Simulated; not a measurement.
Consider the cleavage of the P–Si bond: `NC[SiH2]P` + H₂Se → `P[SeH]` + `NC[SiH3]`.

Program: an electronic-structure code. Geometries: PBE0-D4/def2-TZVP. ΔE: electronic, gas phase. CBS: MP2 limit from def2 TZ/QZ plus the TZ coupled-cluster correction, frozen cores. Functionals use def2-TZVPP. B3LYP here is the variant with VWN-RPA as its local correlation; programs differ in this. For Se outer-core shells are correlated without core-valence functions, which leaves a few kJ/mol of doubt a bond. Scalar relativity is left out up to krypton. One conformer a species, not always the lowest.

`NC[SiH2]P`:

Z-matrix (Å, degrees):
```
C
Si 1 1.884
N 1 1.456 2 110.5
H 1 1.096 2 106.6 3 118.4
H 1 1.103 2 108.9 3 -127.5
P 2 2.261 1 108.0 3 57.1
H 2 1.490 1 109.5 3 179.9
H 2 1.486 1 110.7 3 -59.7
H 3 1.012 1 111.4 2 -178.5
H 3 1.012 1 111.3 2 -58.8
H 6 1.419 2 94.2 1 178.4
H 6 1.421 2 94.2 1 84.3
```

H₂Se:

```xyz
3

Se    0.233    0.536    0.356
H     0.525   -0.023   -0.969
H    -0.758   -0.513    0.613
```

`P[SeH]`:

Cartesian coordinates in Å:
```
P 0.478 -0.141 0.699
Se -0.758 0.468 -1.095
H 1.302 -1.077 0.022
H -0.403 -1.149 1.172
H -0.619 1.899 -0.798
```

`NC[SiH3]`:

```xyz
10

N    -1.184    0.942   -0.051
C     0.179    0.559   -0.402
Si    0.675   -0.999    0.533
H    -1.843    0.225   -0.328
H    -1.458    1.796   -0.520
H     0.861    1.355   -0.083
H     0.359    0.413   -1.479
H    -0.320   -2.075    0.263
H     0.720   -0.751    1.996
H     2.011   -1.466    0.071
```

(1) Is it downhill or uphill in electronic energy at CCSD(T)/CBS, and by how much? (Best estimate.)

(2) What do these levels give: PBE-D4, PBE0-D4, ωB97X-V, ωB97M-V, r2SCAN, B3LYP, HF/def2-TZVPP, MP2/def2-TZVPP, SCS-MP2/def2-TZVPP, HF/CBS(def2), MP2/CBS(def2), CCSD/CBS(def2)? (Best estimate.)

Largest T1 diagnostic among the species: 0.012.

Answers

(1) The program gave: Uphill: ΔE = +1.6 kcal/mol.

(2) The calculation gave: PBE-D4 2.1, PBE0-D4 2.2, ωB97X-V 1.7, ωB97M-V 1.3, r2SCAN 1.7, B3LYP -0.4, HF/def2-TZVPP -1.3, MP2/def2-TZVPP 1.6, SCS-MP2/def2-TZVPP 0.6, HF/CBS(def2) -1.5, MP2/CBS(def2) 1.1, CCSD/CBS(def2) 1.2 kcal/mol.

In def2-TZVPP, CCSD(T) changes the Hartree–Fock value by +3.3 kcal/mol (the triples alone add +0.3 kcal/mol) and MP2 changes it by +2.9 kcal/mol. The D4 term adds +1.2 kcal/mol with B3LYP and +0.8 kcal/mol with PBE0; it sums over pairs of atoms, weighted by their polarisabilities, and B3LYP, whose exchange is more repulsive, gets the larger term.

Wall times of runs on species here (3 to 12 atoms): PBE0-D4/def2-TZVPP single point (4 runs), 0.56 to 2.4 s each on 2 to 4 threads; PBE-D4/def2-TZVPP single point (4 runs), 0.8 to 2 s each on 2 to 4 threads; wB97X-V/def2-TZVPP single point (4 runs), 1.3 to 6.5 s each on 2 to 4 threads; wB97M-V/def2-TZVPP single point (4 runs), 1.8 to 9 s each on 2 to 4 threads; CCSD(T)/def2-TZVPP single point (4 runs), 1.4 to 88 s each on 2 to 4 threads; PBE0-D4/def2-TZVP vibrational analysis (3 runs), 4.5 to 81 s each on 2 threads. They ran on various AMD EPYC, Arm Neoverse and Intel Xeon processors. The hosts were shared, so the times are rough. The program was a development build.
